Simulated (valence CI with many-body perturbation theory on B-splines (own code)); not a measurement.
# Hs59+ in brief

Calculated by relativistic CI+MBPT: three valence electrons over a frozen Dirac-Fock core [Kr] 4d10, radial functions for each j: 7 s, 7 p, 7 d, 7 f, 4 g, 2 h, with the one-electron correlation potential Σ1, the two-electron term Σ2, the three-electron term Σ3, Breit, model QED; selected CI, second order for the rest, scaled by the run's own slope (own B-spline code, finite nucleus).

The last digits are not significant, and no measured levels were compared; by estimate large intervals hold to a few tenths of a per cent, small ones and those within an open d or f shell to about a per cent. The list stops below the first excitations out of the core. Only levels of the ground parity were solved; by the run's estimate the other parity begins above the list, which can be wrong where configurations are misplaced. The start configuration was taken from a lighter ion of the sequence.

Levels are named by their leading jj configuration (3d3/2^4 stands for four electrons in 3d with j = 3/2), which in mixed levels can hold well under half, so a name can repeat and another be missing.

Rates and lifetimes use the calculated energies. Strong lines usually hold to 10 to 20 %, long lifetimes can be off by a factor of two.

Question: What is the ground level?

Answer: (4f5/2^3) J=9/2, composition 55 % 4f3 4I° + 35 % 4f3 2H° + 7 % 4f3 2G°, g = 0.819.

Question: What is the ionisation energy?

Answer: 3683 eV.

Question: How well does LS coupling describe the low levels?

Answer: Among the lowest 20 levels the leading LS term, summed over configurations, holds 50 % on average. For single configurations the figures are 50 % in LS and 98 % in jj coupling. Terms mix most in the J = 3/2 level at 43.36 eV, where the leading one holds 34 %.

Question: Name the longest-lived excited levels whose lifetime is computed, and their main decay.

Answer: (4f5/2^3) J=5/2 at 15.90 eV lives 23.1 ms, mostly by M1 to (4f5/2^3) J=3/2. The lifetime of (4f5/2^3) J=3/2 is too uncertain to give, and may be longer.

The run behind this took 55 s of wall time on one thread of Intel Xeon at 2.3 GHz. The host was shared with other jobs, which can slow a run.
